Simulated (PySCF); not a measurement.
Input for PySCF:
```python
from pyscf import gto, scf, dft
import numpy

mol = gto.Mole()
mol.atom = '''
    Cl    2.075346    0.354900    0.018240
    C     0.583097   -0.366983   -0.001026
    C    -0.583097    0.366983    0.001026
    Cl   -2.075346   -0.354900   -0.018240
    H     0.558084   -1.455093   -0.015529
    H    -0.558084    1.455093    0.015529
'''
mol.basis = 'def2-tzvpd'
mol.charge = 1
mol.spin = 1
mol.verbose = 4
mol.build()
print('smallest overlap eigenvalue', numpy.linalg.eigvalsh(mol.intor('int1e_ovlp'))[0])

mf = dft.UKS(mol)
mf.xc = 'camb3lyp'
mf = mf.density_fit(auxbasis='def2-universal-jkfit')
mf.kernel()
```

Problem. What total energy does DF-CAMB3LYP/def2-TZVPD in PySCF give?

Solution. -997.4805 Eh

Problem. Give the Mulliken (on the basis functions themselves) charges in atom order at the level DF-CAMB3LYP/def2-TZVPD.

Solution. Cl1 0.09, C2 0.00, C3 0.00, Cl4 0.09, H5 0.40, H6 0.40

Problem. Estimate the <S^2> that DF-CAMB3LYP/def2-TZVPD returns for this input.

Solution. 0.756

Problem. Predict the nuclear repulsion energy from DF-CAMB3LYP/def2-TZVPD.

Solution. 178.7439 Eh

These values belong to the state on which the SCF converged, which isn't shown to be the lowest.

Problem. Roughly what does it cost on one core?

Solution. about 21 core-seconds (a rough figure).
